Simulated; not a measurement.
A set of 12 reactions (ligand exchange), with CCSD(T)/CBS values in kJ/mol:

| reaction | ΔE |
| --- | --- |
| `B[CH2][GeH2][NH2]` + H–F → `B[CH2][GeH2][F]` + NH₃ | -54.5 |
| `S[Si]Cl` + NH₃ → `N[Si]Cl` + H₂S | -9.3 |
| `[GeH3][SiH2][SiH2][SiH2][GeH3]` + HCl → `Cl[SiH2][GeH3]` + `[SiH3][SiH2][GeH3]` | -70.6 |
| `O=C[SiH2]BO` + CH₃OH → `CO[SiH2]BO` + `C=O` | -90.2 |
| `C=C1N[SiH]1Cl` + HI → `C=C1N[SiH]1I` + HCl | 8.2 |
| `NBO` + `[NH2][AlH2]` → `OB[NH][AlH2]` + NH₃ | 11.5 |
| `C[CH]([SiH3])[GeH3]` + `C=CN[SiH2]Cl` → `C=C[N]([GeH3])[SiH2]Cl` + `CC[SiH3]` | -21.1 |
| `C[N](C)[Zr]([F])([F])[F]` + HI → `C[N](C)[Zr]([F])([F])[I]` + H–F | 4.4 |
| `BO[SiH2][GeH2][F]` + HCl → `[F][GeH2][SiH2]Cl` + `BO` | -13.5 |
| `F[SiH]([SiH3])[SiH3]` + `CC[SiH2]O` → `CC[SiH2]O[SiH3]` + `F[SiH2][SiH3]` | -107.4 |
| `CNB(Cl)Cl` + CH₃SH → `CSB(Cl)Cl` + CH₃NH₂ | 56.0 |
| `C=[C](Cl)[AlH][CH3]` + `OCS` → `[CH3][AlH][O]CS` + `C=CCl` | -149.3 |

Isolated molecules relaxed with PBE0-D4/def2-TZVP; ΔE leaves out vibrations. CCSD(T)/CBS is the MP2 limit (def2-TZVPP, def2-QZVPP) plus CCSD(T) − MP2 in def2-TZVPP, frozen cores. Small cases extrapolate CCSD(T) itself. Functionals use def2-TZVPP. def2 core potentials past Kr. For Ge, I, Zr outer-core shells are correlated without core-valence functions, which leaves a few kJ/mol of doubt a bond. Scalar relativity is left out up to krypton. Each species was taken in one conformer, which may not be the lowest. Close contacts that the SMILES don't draw, and that count in the energies: S···Al 2.56 Å in `[CH3][AlH][O]CS`.

Q: Give the mean, mean absolute and largest difference (level minus CCSD(T)/CBS, kJ/mol) for: r2SCAN-D4, PBE0-D4, ωB97X-V, B2PLYP, PBE, PBE0, SCS-MP2/def2-TZVPP, CCSD(T)/def2-TZVPP, HF/def2-QZVPP, MP2/def2-QZVPP, SCS-MP2/def2-QZVPP, HF/CBS(def2), MP2/CBS(def2), CCSD/CBS(def2). (Best estimate.)

A: the program gave:
| level | mean | mean absolute | largest |
| --- | --- | --- | --- |
| r2SCAN-D4 | 0.8 | 5.9 | 13.9 |
| PBE0-D4 | 3.3 | 6.1 | 19.0 |
| ωB97X-V | 1.1 | 5.2 | 21.1 |
| B2PLYP | -0.6 | 5.4 | 13.8 |
| PBE | 5.5 | 10.0 | 29.7 |
| PBE0 | 3.3 | 6.6 | 19.7 |
| SCS-MP2/def2-TZVPP | -3.0 | 5.0 | -13.3 |
| CCSD(T)/def2-TZVPP | 0.5 | 2.3 | 5.3 |
| HF/def2-QZVPP | -5.9 | 16.9 | -36.7 |
| MP2/def2-QZVPP | -3.4 | 4.1 | -11.7 |
| SCS-MP2/def2-QZVPP | -3.4 | 4.4 | -13.8 |
| HF/CBS(def2) | -6.0 | 17.0 | -36.9 |
| MP2/CBS(def2) | -3.4 | 4.6 | -13.6 |
| CCSD/CBS(def2) | -0.3 | 3.0 | -5.1 |

The largest T1 diagnostic in the set is 0.017, for `O=C[SiH2]BO` (customary mark 0.02).

CCSD(T)/CBS is a level of theory with its own doubt, and the functionals carry their triple-zeta basis error, so these figures describe this set and don't rank the functionals.

Wall times of runs on species here (2 to 17 atoms): PBE0-D4/def2-TZVPP single point (42 runs), 0.15 to 9 s each on 2 to 4 threads, plus one NVIDIA H100 GPU for 6 of the runs; wB97X-V/def2-TZVPP single point (42 runs), 0.4 to 17 s each on 2 to 4 threads, plus one NVIDIA H100 GPU for 6 of the runs; PBE0-D4/def2-TZVP relaxation (42 runs), 0.6 s to 3.6 min each on 2 to 4 threads, plus one NVIDIA H100 GPU for 6 of the runs; PBE0-D4/def2-TZVP vibrational analysis (31 runs), 1.2 s to 3.8 min each on 2 to 4 threads, plus one NVIDIA H100 GPU for 2 of the runs. They ran on various AMD EPYC, Arm Neoverse and Intel Xeon processors (where recorded). Some hosts and some GPUs were shared, and the program was a development build.
